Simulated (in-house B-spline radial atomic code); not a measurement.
Orbital energies and mean radii along the 19-electron series, configuration [Ar] 3d1. The effective charge is n√(-2ε), a non-relativistic measure. Computed with a radial B-spline atomic code at the basis-set limit: non-relativistic Hartree-Fock, average of the configuration, point nuclei.

For ions that NIST doesn't list, the configuration is carried over from the isoelectronic series.

This level leaves out relativity, spin-orbit splitting included, which matters for heavy ions.

```json
{"ion": "Md82+", "Z": "101", "energy of 3p (Eh)": "-425.31", "mean radius of 3p (bohr)": "0.13656", "energy of 3d (Eh)": "-412.59", "mean radius of 3d (bohr)": "0.11662", "energy of 3s (Eh)": "-435.02", "mean radius of 3s (bohr)": "0.14508", "effective charge of 3p": "87.497"}
{"ion": "No83+", "Z": "102", "energy of 3p (Eh)": "-435.11", "mean radius of 3p (bohr)": "0.13508", "energy of 3d (Eh)": "-422.24", "mean radius of 3d (bohr)": "0.11534", "energy of 3s (Eh)": "-444.93", "mean radius of 3s (bohr)": "0.14354", "effective charge of 3p": "88.498"}
{"ion": "Lr84+", "Z": "103", "energy of 3p (Eh)": "-445.02", "mean radius of 3p (bohr)": "0.13364", "energy of 3d (Eh)": "-432.01", "mean radius of 3d (bohr)": "0.11408", "energy of 3s (Eh)": "-454.94", "mean radius of 3s (bohr)": "0.14203", "effective charge of 3p": "89.5"}
{"ion": "Rf85+", "Z": "104", "energy of 3p (Eh)": "-455.03", "mean radius of 3p (bohr)": "0.13222", "energy of 3d (Eh)": "-441.89", "mean radius of 3d (bohr)": "0.11285", "energy of 3s (Eh)": "-465.07", "mean radius of 3s (bohr)": "0.14055", "effective charge of 3p": "90.502"}
{"ion": "Db86+", "Z": "105", "energy of 3p (Eh)": "?", "mean radius of 3p (bohr)": "?", "energy of 3d (Eh)": "?", "mean radius of 3d (bohr)": "?", "energy of 3s (Eh)": "?", "mean radius of 3s (bohr)": "?", "effective charge of 3p": "?"}
{"ion": "Sg87+", "Z": "106", "energy of 3p (Eh)": "-475.4", "mean radius of 3p (bohr)": "0.12948", "energy of 3d (Eh)": "-461.97", "mean radius of 3d (bohr)": "0.11047", "energy of 3s (Eh)": "-485.65", "mean radius of 3s (bohr)": "0.13768", "effective charge of 3p": "92.505"}
{"ion": "Bh88+", "Z": "107", "energy of 3p (Eh)": "-485.75", "mean radius of 3p (bohr)": "0.12815", "energy of 3d (Eh)": "-472.18", "mean radius of 3d (bohr)": "0.10932", "energy of 3s (Eh)": "-496.11", "mean radius of 3s (bohr)": "0.13628", "effective charge of 3p": "93.507"}
{"ion": "Hs89+", "Z": "108", "energy of 3p (Eh)": "-496.22", "mean radius of 3p (bohr)": "0.12685", "energy of 3d (Eh)": "-482.5", "mean radius of 3d (bohr)": "0.10819", "energy of 3s (Eh)": "-506.69", "mean radius of 3s (bohr)": "0.13492", "effective charge of 3p": "94.509"}
{"ion": "Mt90+", "Z": "109", "energy of 3p (Eh)": "?", "mean radius of 3p (bohr)": "?", "energy of 3d (Eh)": "?", "mean radius of 3d (bohr)": "?", "energy of 3s (Eh)": "?", "mean radius of 3s (bohr)": "?", "effective charge of 3p": "?"}
{"ion": "Ds91+", "Z": "110", "energy of 3p (Eh)": "-517.47", "mean radius of 3p (bohr)": "0.12432", "energy of 3d (Eh)": "-503.48", "mean radius of 3d (bohr)": "0.106", "energy of 3s (Eh)": "-528.16", "mean radius of 3s (bohr)": "0.13227", "effective charge of 3p": "96.512"}
{"ion": "Rg92+", "Z": "111", "energy of 3p (Eh)": "-528.27", "mean radius of 3p (bohr)": "0.1231", "energy of 3d (Eh)": "-514.13", "mean radius of 3d (bohr)": "0.10493", "energy of 3s (Eh)": "-539.07", "mean radius of 3s (bohr)": "0.13099", "effective charge of 3p": "97.513"}
{"ion": "Cn93+", "Z": "112", "energy of 3p (Eh)": "-539.18", "mean radius of 3p (bohr)": "0.12189", "energy of 3d (Eh)": "-524.9", "mean radius of 3d (bohr)": "0.10389", "energy of 3s (Eh)": "-550.08", "mean radius of 3s (bohr)": "0.12973", "effective charge of 3p": "98.515"}
{"ion": "Fl95+", "Z": "114", "energy of 3p (Eh)": "?", "mean radius of 3p (bohr)": "?", "energy of 3d (Eh)": "?", "mean radius of 3d (bohr)": "?", "energy of 3s (Eh)": "?", "mean radius of 3s (bohr)": "?", "effective charge of 3p": "?"}
{"ion": "Mc96+", "Z": "115", "energy of 3p (Eh)": "-572.56", "mean radius of 3p (bohr)": "0.11843", "energy of 3d (Eh)": "-557.86", "mean radius of 3d (bohr)": "0.10089", "energy of 3s (Eh)": "-583.79", "mean radius of 3s (bohr)": "0.12609", "effective charge of 3p": "101.52"}
{"ion": "Lv97+", "Z": "116", "energy of 3p (Eh)": "-583.91", "mean radius of 3p (bohr)": "0.11731", "energy of 3d (Eh)": "-569.07", "mean radius of 3d (bohr)": "0.099928", "energy of 3s (Eh)": "-595.25", "mean radius of 3s (bohr)": "0.12492", "effective charge of 3p": "102.52"}
{"ion": "Ts98+", "Z": "117", "energy of 3p (Eh)": "-595.38", "mean radius of 3p (bohr)": "0.11622", "energy of 3d (Eh)": "-580.39", "mean radius of 3d (bohr)": "0.098984", "energy of 3s (Eh)": "-606.83", "mean radius of 3s (bohr)": "0.12378", "effective charge of 3p": "103.52"}
{"ion": "Og99+", "Z": "118", "energy of 3p (Eh)": "-606.95", "mean radius of 3p (bohr)": "0.11515", "energy of 3d (Eh)": "-591.82", "mean radius of 3d (bohr)": "0.098058", "energy of 3s (Eh)": "-618.51", "mean radius of 3s (bohr)": "0.12265", "effective charge of 3p": "104.52"}
```

**Question.** Fill in the row of Db86+.

**Answer.** energy of 3p (Eh): -465.16; mean radius of 3p (bohr): 0.13084; energy of 3d (Eh): -451.87; mean radius of 3d (bohr): 0.11165; energy of 3s (Eh): -475.31; mean radius of 3s (bohr): 0.1391; effective charge of 3p: 91.504.

**Question.** Fill in the row of Mt90+.

**Answer.** energy of 3p (Eh): -506.79; mean radius of 3p (bohr): 0.12557; energy of 3d (Eh): -492.93; mean radius of 3d (bohr): 0.10708; energy of 3s (Eh): -517.37; mean radius of 3s (bohr): 0.13358; effective charge of 3p: 95.51.

**Question.** Fill in the row of Fl95+.

**Answer.** energy of 3p (Eh): -561.32; mean radius of 3p (bohr): 0.11956; energy of 3d (Eh): -546.76; mean radius of 3d (bohr): 0.10187; energy of 3s (Eh): -572.45; mean radius of 3s (bohr): 0.12728; effective charge of 3p: 100.52.

**Question.** How does the screening of 3p change?

**Answer.** Z less the effective charge goes from 13.50 at Z = 101 to 13.48 at Z = 118.

Cost: 17 timed runs behind this needed 0.03 to 0.05 s of wall time each (median 0.03 s), on one thread (processor not recorded).
